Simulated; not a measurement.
Input (CCSD(T)/def2-SVP):

Input:
```yaml
crystal:
  periodic: [false, false, false]
  atoms:
    - {symbol: Sc, position_ang: [-0.00000000, -0.00000000, -0.53788828]}
    - {symbol: F, position_ang: [0.00000000, 0.00000000, 1.25507266]}
basis:
  gaussian:
    orbitals: def2-SVP
magnetization: {spin_polarized: false}
correlation: {method: ccsd_t, electrons: outside_noble_gas}
```

Output:

```
Functional definition: HF
integrals: 0.01 GiB planned
474 factors; integrals over basis functions are off by at most 5.4e-4 eV
mean field: 0.09 GiB planned
mean field evaluation 1: about -23372.7675 eV, gradient 3.6e1 eV
mean field evaluation 2: about -23372.7721 eV, gradient 3.6e1 eV
mean field evaluation 4: about -23375.8826 eV, gradient 1.9e0 eV
mean field evaluation 8: about -23375.9554 eV, gradient 2.0e-1 eV
mean field evaluation 16: about -23372.7675 eV, gradient 3.6e1 eV
mean field evaluation 32: about -23375.9563 eV, gradient 9.3e-6 eV
mean field evaluation 64: about -23372.4473 eV, gradient 1.5e-1 eV
mean field evaluation 96: about -23371.8722 eV, gradient 1.5e-2 eV
mean field -23375.95627867 eV, -859.0505484488 hartree, gradient 2.1e-6 eV, S^2 0.000000; 1 other end points of the search recorded, 0 dependent functions left out; unrestricted orbitals would lower it
10 core orbitals not correlated
reference -23375.95627867 eV, -859.0505484488 hartree; 5, 5 occupied and 30, 30 virtual orbitals, 474 factors
second order -6.53040078 eV of doubles, -0.00000000 eV of singles
coupled cluster: 0.06 GiB planned
cycle   1  -6.43187242 eV  change    9.9e-2 eV  update   1.2e-1
cycle   2  -6.71195825 eV  change   -2.8e-1 eV  update   5.4e-2
cycle   3  -6.82127392 eV  change   -1.1e-1 eV  update   3.2e-2
cycle   4  -6.81802397 eV  change    3.2e-3 eV  update   7.3e-3
cycle   5  -6.81607938 eV  change    1.9e-3 eV  update   4.0e-3
cycle   6  -6.81935728 eV  change   -3.3e-3 eV  update   1.8e-3
cycle   7  -6.81971982 eV  change   -3.6e-4 eV  update   8.7e-4
cycle   8  -6.81941788 eV  change    3.0e-4 eV  update   4.5e-4
cycle   9  -6.81970190 eV  change   -2.8e-4 eV  update   2.2e-4
cycle  10  -6.81965234 eV  change    5.0e-5 eV  update   9.8e-5
cycle  11  -6.81962995 eV  change    2.2e-5 eV  update   4.8e-5
cycle  12  -6.81964400 eV  change   -1.4e-5 eV  update   1.8e-5
cycle  13  -6.81963793 eV  change    6.1e-6 eV  update   7.7e-6
perturbative correction -0.17930162 eV, -0.0065892131 hartree
Total energy: -23382.95521822 eV, -859.3077547335 hartree
```
